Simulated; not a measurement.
Reactions of `[SiH3]OC[SiH2]S`.

Calculated with an electronic-structure code (gas phase, PBE0-D4/def2-TZVP geometries, no zero-point term in ΔE). CBS: MP2 limit from def2 TZ/QZ plus the TZ coupled-cluster correction, frozen cores. This one scheme is used for every species. Elements past krypton have def2 core potentials. For As, Se, Te outer-core shells are correlated without core-valence functions, which leaves a few kJ/mol of doubt a bond. Scalar relativity is left out up to krypton. One conformer a species, not always the lowest.

```json
{"reaction": "`[SiH3]OC[SiH2]S` + `BNC` → `BN(C)[SiH2]S` + `CO[SiH3]`", "CCSD(T)/CBS(def2) (kJ/mol)": "?"}
{"reaction": "`[SiH3]OC[SiH2]S` + `ClC[TeH]` → `S[SiH2][TeH]` + `[SiH3]OCCCl`", "CCSD(T)/CBS(def2) (kJ/mol)": "-96"}
{"reaction": "`[SiH3]OC[SiH2]S` + H₂O → `OC[SiH2]S` + `O[SiH3]`", "CCSD(T)/CBS(def2) (kJ/mol)": "6"}
{"reaction": "`[SiH3]OC[SiH2]S` + `B[N](C)[ZnH]` → `BN(C)[SiH2]S` + `[SiH3]O[CH2][ZnH]`", "CCSD(T)/CBS(def2) (kJ/mol)": "?"}
{"reaction": "`[SiH3]OC[SiH2]S` + H₂Te → `S[SiH2][TeH]` + `CO[SiH3]`", "CCSD(T)/CBS(def2) (kJ/mol)": "-74"}
{"reaction": "`[SiH3]OC[SiH2]S` + `OO` → `O[SiH2]S` + `OCO[SiH3]`", "CCSD(T)/CBS(def2) (kJ/mol)": "-399"}
{"reaction": "`[SiH3]OC[SiH2]S` + `N[AsH2]` → `N[AsH][SiH3]` + `OC[SiH2]S`", "CCSD(T)/CBS(def2) (kJ/mol)": "62"}
{"reaction": "`[SiH3]OC[SiH2]S` + `OC[SeH]` → `S[SiH2]C[SeH]` + `OCO[SiH3]`", "CCSD(T)/CBS(def2) (kJ/mol)": "?"}
{"reaction": "`[SiH3]OC[SiH2]S` + `CCB(O)S` → `CCB(S)O[SiH3]` + `OC[SiH2]S`", "CCSD(T)/CBS(def2) (kJ/mol)": "1"}
{"reaction": "`[SiH3]OC[SiH2]S` + `OBN[SiH3]` → `OBN([SiH3])[SiH3]` + `OC[SiH2]S`", "CCSD(T)/CBS(def2) (kJ/mol)": "39"}
```

(1) Fill in the missing values. (Estimate.)

Largest T1 diagnostic: 0.016, for `B[N](C)[ZnH]`.

Answers

(1) The program gave: `[SiH3]OC[SiH2]S` + `BNC` → `BN(C)[SiH2]S` + `CO[SiH3]`: -48.5 kJ/mol; `[SiH3]OC[SiH2]S` + `B[N](C)[ZnH]` → `BN(C)[SiH2]S` + `[SiH3]O[CH2][ZnH]`: +6.2 kJ/mol; `[SiH3]OC[SiH2]S` + `OC[SeH]` → `S[SiH2]C[SeH]` + `OCO[SiH3]`: -42.9 kJ/mol.

Wall times of runs on species here (3 to 15 atoms): PBE0-D4/def2-TZVP relaxation (24 runs), 0.8 to 72 s each on 2 to 4 threads, plus one NVIDIA H100 GPU for one of the runs; PBE0-D4/def2-TZVP vibrational analysis (18 runs), 0.8 s to 4.9 min each on 2 to 4 threads. They ran on various AMD EPYC, Arm Neoverse and Intel Xeon processors (where recorded). Some hosts and some GPUs were shared, so the times are rough. The program was a development build.
